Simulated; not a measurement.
CH₈AlClSi₂, SMILES `[AlH2][SiH]([SiH3])CCl`. Charge 0, multiplicity 1.

Cartesian coordinates in Å:
```
Al -0.2832 2.2770 0.3587
Si -0.3714 -0.1720 0.5671
Si 1.4930 -1.5699 0.7548
C -1.0331 -0.2772 -1.2435
Cl -1.6645 1.3955 -1.6107
H 0.9796 2.8896 -0.3879
H -1.2931 3.2127 1.1490
H -1.4571 -0.7310 1.4284
H 2.0571 -1.4800 2.1288
H 2.5386 -1.1405 -0.2147
H 1.1631 -2.9959 0.4762
H -0.2594 -0.4562 -1.9887
H -1.8696 -0.9520 -1.4174
```

Question: List the harmonic frequencies (cm⁻¹, unscaled) at PBE0-D4/def2-TZVP. (Estimate.)

Answer: The calculation gave: 42, 86, 90, 125, 175, 252, 340, 365, 377, 455, 492, 513, 582, 610, 641, 681, 697, 755, 813, 877, 934, 941, 1110, 1179, 1428, 1903, 1916, 2178, 2204, 2214, 2222, 3105, 3178.

Question: Is this a minimum?

Answer: Yes, all 33 modes are real.

Question: Give the ideal-gas thermochemistry at 298.15 K and 1 bar (rigid rotor, harmonic oscillator; point group C1, symmetry number 1).

Answer: Zero-point energy 200.3 kJ/mol; H(298) − E = 228.5 kJ/mol; entropy 409.8 J/(mol·K), of which translation 170.4, rotation 122.0, vibration 117.4; G(298) − E = 106.3 kJ/mol. Modes under 100 cm⁻¹ are hindered rotations or soft bends, so the harmonic entropy is rough.

Question: And at 400, 500, 600, 800 and 1000 K?

Answer: 
```csv
T (K),H − E (kJ/mol),S (J/mol/K),G − E (kJ/mol)
400,245.3,458.1,62.0
500,264.1,500.0,14.1
600,284.6,537.5,-37.8
800,329.9,602.4,-152.0
1000,379.1,657.2,-278.1
```

Wall-clock times of runs on this molecule (13 atoms): PBE0-D4/def2-TZVP relaxation, 50 s; PBE0-D4/def2-TZVP vibrational analysis, 3.1 min. They ran on 4 threads of AMD EPYC 9R14. The hosts were shared with other jobs. The program was a development build.
